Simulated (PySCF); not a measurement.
# Two-component Hartree-Fock for Lr+ (lawrencium, charge +1)

Start: [Rn] 5f14 7s2. Calculated with PySCF 2.14 in dyall-v3z (33s29p20d13f2g, 329 functions): generalised Hartree-Fock with the X2C-1e Hamiltonian and a Gaussian nucleus; one run each with spin-orbit coupling (SO) switched off, then screened by Boettger's factors.

| spinor shell | electrons | ε, spin-free (eV) | ε, screened SO (eV) | weight of nominal j (screened SO) | rms radius, screened SO (bohr) |
| --- | --- | --- | --- | --- | --- |
| 1s1/2 | 2 | -154070.0 | -153900.1 | 1.000 | 0.0127 |
| 2s1/2 | 2 | -30344.0 | -30289.3 | 1.000 | 0.0517 |
| 2p1/2 | 2 | -24148.8 | -29310.9 | 1.000 | 0.0427 |
| 2p3/2 | 4 | -24148.8 | -22493.3 | 1.000 | 0.0538 |
| 3s1/2 | 2 | -8033.2 | -8015.3 | 1.000 | 0.133 |
| 3p1/2 | 2 | -6341.3 | -7565.6 | 1.000 | 0.125 |
| 3p3/2 | 4 | -6341.3 | -5933.6 | 1.000 | 0.147 |
| 3d3/2 | 4 | -5070.8 | -5250.0 | 1.000 | 0.127 |
| 3d5/2 | 6 | -5070.8 | -4941.6 | 1.000 | 0.132 |
| 4s1/2 | 2 | -2233.4 | -2227.5 | 1.000 | 0.283 |
| 4p1/2 | 2 | -1676.5 | -2015.8 | 1.000 | 0.280 |
| 4p3/2 | 4 | -1676.5 | -1561.5 | 1.000 | 0.321 |
| 4d3/2 | 4 | -1185.8 | -1232.4 | 1.000 | 0.316 |
| 4d5/2 | 6 | -1185.8 | -1151.2 | 1.000 | 0.327 |
| 4f5/2 | 6 | -705.28 | -715.52 | 1.000 | 0.309 |
| 4f7/2 | 8 | -705.28 | -692.91 | 1.000 | 0.314 |
| 5s1/2 | 2 | -547.32 | -545.70 | 1.000 | 0.571 |
| 5p1/2 | 2 | -365.64 | -454.82 | 1.000 | 0.589 |
| 5p3/2 | 4 | -365.64 | -335.41 | 1.000 | 0.673 |
| 5d3/2 | 4 | -190.92 | -201.47 | 1.000 | 0.737 |
| 5d5/2 | 6 | -190.92 | -182.97 | 1.000 | 0.767 |
| 6s1/2 | 2 | -91.808 | -91.688 | 1.000 | 1.26 |
| 6p1/2 | 2 | -45.390 | -61.172 | 1.000 | 1.39 |
| 6p3/2 | 4 | -45.390 | -40.563 | 1.000 | 1.69 |
| 5f5/2 | 6 | -29.275 | -30.640 | 1.000 | 1.05 |
| 5f7/2 | 8 | -29.275 | -27.591 | 1.000 | 1.09 |
| 7s1/2 | 2 | -13.240 | -13.289 | 1.000 | 3.53 |

```
   quantity     spin-free   screened SO
E (hartree)  -37486.33027  -37679.75889
        M_J             0             0
       ⟨J²⟩         0.000         0.000
       ⟨L²⟩         0.000         0.761
       ⟨S²⟩         0.000         0.761
```

Breit and QED terms are absent; they matter most for the inner s and p1/2 levels.

Densities and radii are taken from the X2C orbitals without a picture-change correction, which distorts them close to the nucleus.

Without spin-orbit coupling the j labels of p, d and f shells carry no meaning; the spin-free column gives the mean over the occupied spinors of each nl shell.

Of two timed runs behind this, the shorter took 81 s of wall time and the longer 2.8 min, on 8 threads of Intel Xeon Platinum 8488C. The hosts were shared with other jobs. Work shared with other runs, such as the integrals, isn't counted.
